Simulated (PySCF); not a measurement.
H$_{3}$F$_{2}$NOSi (SMILES N[Si](O)(F)F), singlet, at a GFN2-xTB geometry; CAMB3LYP/6-31G, TDA (PySCF).

Starting point, a job that works:

PySCF was given this input:
```python
from pyscf import gto, scf, dft, tdscf

mol = gto.Mole()
mol.atom = '''
    N     1.694964   -0.127506    0.066735
    Si    0.005981    0.024610    0.001410
    O    -0.551496    1.532557    0.048215
    F    -0.636562   -0.816800    1.196064
    F    -0.527303   -0.700747   -1.316649
    H     2.246062    0.134659   -0.732021
    H     2.177530    0.082017    0.923296
    H    -1.485325    1.728793    0.021384
'''
mol.basis = '6-31g'
mol.charge = 0
mol.spin = 0
mol.verbose = 3
mol.build()

mf = dft.RKS(mol)
mf.xc = 'camb3lyp'
mf.kernel()
td = mf.TDA()
td.nstates = 5
td.kernel()
td.analyze()
```

It converges to -620.88760 Eh.

Edit:
```diff
 td.nstates = 5
+td.max_cycle = 1
 td.kernel()
```

What happens when this is run?

td.max_cycle is too small. The run doesn't converge: `TD-SCF states [0, 1, 2, 3, 4] not converged.`.

Edit:
```diff
 td = mf.TDA()
-td.nstates = 5
+td.nstate = 5
 td.kernel()
```

Predict the outcome of the edited job.

td.nstate is no attribute, so the default of three states ran. The run ends without an error and gives excitation energies of 7.59, 9.08, 9.21 eV, where the correct input gives 7.59, 9.08, 9.21, 9.34, 9.64 eV.

Edit:
```diff
 mf.xc = 'camb3lyp'
+mf.max_cycle = 2
 mf.kernel()
```

What happens when this is run?

The response ran on an unconverged SCF. The run doesn't converge: `WARN: Ground state SCF is not converged`.
